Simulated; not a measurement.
Results of a calculation; reference values are marked as such.
All-electron atom: the seaborgium ion Sg14+ in [Rn] 5f5 6f1 (not the ground configuration). Code: a radial shooting solver on a logarithmic mesh with Libxc functionals. Model: Dirac Kohn-Sham, PBE, spin-unpolarised, spherical densities, finite nucleus; open shells are shared between the two j in proportion to 2j + 1; Fermi nuclear charge, rms radius 5.97 fm (estimated from 0.836 A^(1/3) + 0.57 fm).

Unscreened Slater integrals over Kohn-Sham orbitals (hartree). Large and small components are both included.

integral            value
F0(6f7/2,6f7/2)   0.55994
F2(6f7/2,6f7/2)   0.30031
F4(6f7/2,6f7/2)   0.20803
F6(6f7/2,6f7/2)   0.15846
F0(6f7/2,6f5/2)   0.56278
F2(6f7/2,6f5/2)   0.30182
F4(6f7/2,6f5/2)   0.20902
G2(6f7/2,6f5/2)   0.30150
G4(6f7/2,6f5/2)   0.20886
G6(6f7/2,6f5/2)   0.15907
F0(6f7/2,6p3/2)   0.63472
F2(6f7/2,6p3/2)   0.29655
G2(6f7/2,6p3/2)   0.20611
G4(6f7/2,6p3/2)   0.14659
F0(6f7/2,5f7/2)   0.69531
F2(6f7/2,5f7/2)   0.21271
F4(6f7/2,5f7/2)   0.10660
F6(6f7/2,5f7/2)  0.068390
G0(6f7/2,5f7/2)  0.051274
G2(6f7/2,5f7/2)  0.066063
G4(6f7/2,5f7/2)  0.056553
G6(6f7/2,5f7/2)  0.046826
F0(6f5/2,6f5/2)   0.56570
F2(6f5/2,6f5/2)   0.30349
F4(6f5/2,6f5/2)   0.21018
F0(6f5/2,6p3/2)   0.63957
F2(6f5/2,6p3/2)   0.30184
G2(6f5/2,6p3/2)   0.21681
G4(6f5/2,6p3/2)   0.15366
F0(6f5/2,5f7/2)   0.70107
F2(6f5/2,5f7/2)   0.21617
F4(6f5/2,5f7/2)   0.10848
G2(6f5/2,5f7/2)  0.065994
G4(6f5/2,5f7/2)  0.056796
G6(6f5/2,5f7/2)  0.047095
F0(6p3/2,6p3/2)   0.78182
F2(6p3/2,6p3/2)   0.43068
F0(6p3/2,5f7/2)   0.90484
F2(6p3/2,5f7/2)   0.37726
G2(6p3/2,5f7/2)   0.15786
G4(6p3/2,5f7/2)   0.13411
F0(5f7/2,5f7/2)    1.2153
F2(5f7/2,5f7/2)   0.62950
F4(5f7/2,5f7/2)   0.42471
F6(5f7/2,5f7/2)   0.31779

Cost: the calculation behind this took 0.32 s (wall time) on one thread (processor not recorded).
